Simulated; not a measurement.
Reactions of `BB(N)O`.

Isolated molecules relaxed with PBE0-D4/def2-TZVP; ΔE leaves out vibrations. CCSD(T)/CBS adds triple-zeta CCSD(T) − MP2 to the extrapolated MP2 energy (def2 sets, frozen cores). This one scheme is used for every species. DFT in def2-TZVPP. def2 core potentials past Kr. For In, Te outer-core shells are correlated without core-valence functions, which leaves a few kJ/mol of doubt a bond. Each species was taken in one conformer, which may not be the lowest.

```
                                           reaction  B97M-V (eV)  CCSD/CBS(def2) (eV)  CCSD(T)/CBS(def2) (eV)
`BB(N)O` + `[SiH3][InH2]` → `B[SiH2][InH2]` + `NBO`        -0.47                -0.35                   -0.46
                `BB(N)O` + `CC=N` → `BBN` + `N=CCO`         1.85                 1.88                    1.88
                  `BB(N)O` + `OCS` → `BSCO` + `NBO`        -1.58                -1.50                   -1.55
               `BB(N)O` + H₂Te → `NB(O)[TeH]` + BH₃        -0.48                -0.63                   -0.64
```

Largest T1 diagnostic: 0.015, for `B[SiH2][InH2]`.

Wall-clock times of runs on species here: PBE0-D4/def2-TZVP vibrational analysis (12 runs), 1.5 s to 2 min each. They ran on 2 threads of various AMD EPYC, Arm Neoverse and Intel Xeon processors (where recorded). Some shared hosts; development build.
